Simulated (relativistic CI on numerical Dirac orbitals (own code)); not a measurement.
One change at a time: Ra VI

Base calculation: Dirac-Coulomb-Breit CI, separate exchange-only KLI orbitals for each configuration, model QED, valence Slater integrals scaled by 0.85, P86 correlation energy added to each configuration.

Configurations in the expansion (outside the closed core [Xe] 4f14): 5d¹⁰6s²6p³, 5d¹⁰6s6p⁴, 5d¹⁰6s²6p²6d, 5d¹⁰6p⁵, 5d¹⁰6s²6p²5f, 5d¹⁰6s²6p²6f, 5d¹⁰6s6p³6d, 5d¹⁰6s²6p²7s, 5d¹⁰6s²6p²6g, 5d¹⁰6s²6p²7p, 5d¹⁰6s²6p5f6d, 5d¹⁰6s6p³6f, 5d¹⁰6s²6p²7d, 5d¹⁰6s6p³5f, 5d¹⁰6s²6p²8s, 5d¹⁰6s6p³6g, 5d¹⁰6s²6p²8p, 5d¹⁰6s6p²5f², 5d¹⁰6s²6p6d6f, 5d¹⁰6s²6p²5g, 5d¹⁰6s²6p5f7s, 5d¹⁰6s6p²6d², 5d⁹6s²6p³5f, 5d¹⁰6s6p³7s, 5d¹⁰6p⁴5f, 5d¹⁰6p⁴7s, 5d¹⁰6s²6p5f5g, 5d¹⁰6s²6p5f², 5d¹⁰6s²5f²6d, 5d¹⁰6s²5f³, 5d¹⁰6s²5f²6f, 5d¹⁰6s6p5f²6d, 5d¹⁰6s²5f²7s, 5d¹⁰6s²6p6d², 5d¹⁰6s²6d³, 5d¹⁰6s²5f6d², 5d¹⁰6s²6d²6f, 5d¹⁰6s6p6d³, 5d¹⁰6s²6d²7s, 5d¹⁰6p³5f², 5d¹⁰6p²5f²6d, 5d¹⁰6p²5f³, 5d¹⁰6p²5f²6f, 5d¹⁰6p²5f²7s, 5d¹⁰6s²6p6f², 5d¹⁰6s²6d6f², 5d¹⁰6s²5f6f², 5d¹⁰6s²6f³, 5d¹⁰6s6p6d6f², 5d¹⁰6s²6f²7s. Double excitations out of closed p, d and f shells are left out; levels of such configurations are missing from the list, as are those of other unlisted configurations, and high levels can miss mixing partners. These lack a partner that the ground configuration has and come out too high: 5d⁹6s²6p³5f, 5d¹⁰6s²6p²6g, 5d¹⁰6s²6p²7p, 5d¹⁰6s6p³6f, 5d¹⁰6s²6p²7d.

The lowest level and the first level of each name with at least 55 % of one term (blank where a level has no safe partner in the second run):

```tsv
Level	Base (cm⁻¹)	Shift (cm⁻¹)
5d¹⁰6s²6p³ ²P°3/2	0.0	0.0
5d¹⁰6s²6p³ ²D°5/2	55178.4	-23.2
5d¹⁰6s²6p³ ²P°1/2	66211.7	-18.1
5d¹⁰6s6p⁴ ⁴P5/2	163705.5	+507.1
5d¹⁰6s²6p²5f ⁴G°9/2	205067.5	+104.1
5d¹⁰6s²6p²5f ⁴F°3/2	206045.8	+115.8
5d¹⁰6s²6p²6d ⁴D1/2	212645.4	+53.7
5d¹⁰6s²6p²6d ⁴F7/2	217064.0	+27.7
5d¹⁰6s²6p²5f ⁴D°1/2	218853.3	+115.7
5d¹⁰6s²6p²5f ²D°3/2	223582.0	+103.3
5d¹⁰6s²6p²7s ⁴P3/2	254678.3	-184.1
5d¹⁰6s²6p²7s ²D5/2	261742.6	-240.2
```

At this charge configurations can still be misplaced by up to about 7 % of their energy. Levels and lines within the n = 5 or 6 shells can be off by up to 10 % or somewhat more, and those that change n by about 2 %, since core polarisation is missing. Levels that differ in their count of f electrons can be misplaced by several ten thousand cm⁻¹, since the correlation energy of f electrons is missing or only estimated; rates across such gaps can be off by orders of magnitude.

(1) One thing was changed in a second run, which moved the levels as shown. Which?
A. QED terms removed
B. valence Slater integrals scaled by 0.75
C. Slater integrals left unscaled
D. configuration mixing switched off
E. Breit term removed

Answers

(1) A. QED terms removed. QED shifts follow the density of s (and p1/2) electrons at the nucleus, so configurations move by their count of such electrons; where none moves, the smaller shifts of p3/2 electrons and of j = l + 1/2 against j = l − 1/2 set the pattern.

LS names give the leading component of a level, which can be under half, so a name can repeat, a term be missing and a line seem to break the LS rules.

Cost: of two timed runs behind this, the shorter needed 18 s of wall time and the longer 20 s, on one thread of Intel Xeon Platinum 8375C (Ice Lake). The hosts were shared, so the times are rough.
